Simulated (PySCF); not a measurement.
Finite-field polarisability of Sn⁺ (tin, charge +1)

[Kr] 4d10 5s2 5p1, 2P determinant. All numbers are calculated (PySCF 2.14, scalar relativity by spin-free X2C-1e, in x2c-TZVPPall with one added diffuse shell each of s, p, d, f type (9s7p5d3f, 76 functions)). Frozen: [Kr] 4d10. Energy changes in a uniform field (μhartree):

```csv
axis,F (au),HF,MP2,CCSD,CCSD(T)
x,0.0027,-100.531,-98.973,-98.206,-98.207
x,0.0054,-402.225,-395.996,-392.929,-392.932
y,0.0025,-100.871,-99.734,-99.576,-99.589
y,0.005,-403.874,-399.331,-398.690,-398.743
```

By symmetry the remaining axis equals x.

Derive α along x at CCSD(T) from the two fields.

With ΔE = −αF²/2 − γF⁴/24, α = −(16 ΔE(F) − ΔE(2F))/(6F²) = 26.94 bohr³.

And the mean polarisability at each level?

The components xx, yy, zz at CCSD(T) are 26.94, 31.86, 26.94, the third axis being equal by symmetry to one of the two computed. Means: HF 29.14, MP2 28.74, CCSD 28.58, CCSD(T) 28.58 bohr³.
